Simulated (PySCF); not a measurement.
hexamethyldisiloxane (C6H18OSi2), SMILES C[Si](C)(O[Si](C)(C)C)C.

Coordinates come from a B3LYP-D3(BJ)/def2-SVP optimisation. Other conformers were not sampled.

Calculation: PBE/def2-SVP (PySCF).

Isolated molecule, no solvent.

```yaml
total_energy: -892.69389 hartree
point_group: C2
highest_occupied_level: -6.19 eV
lowest_empty_level: 0.43 eV
orbital_gap: 6.62 eV
dipole_moment: 0.56 D
quadrupole, principal values (traceless, Buckingham form, about the centre of nuclear charge): -2.20, -1.24, 3.45 D·Å
mean_static_polarisability: 114.4 bohr³ (16.95 Å³)
polarisability_principal_values: 108.6, 111.0, 123.5 bohr³
```
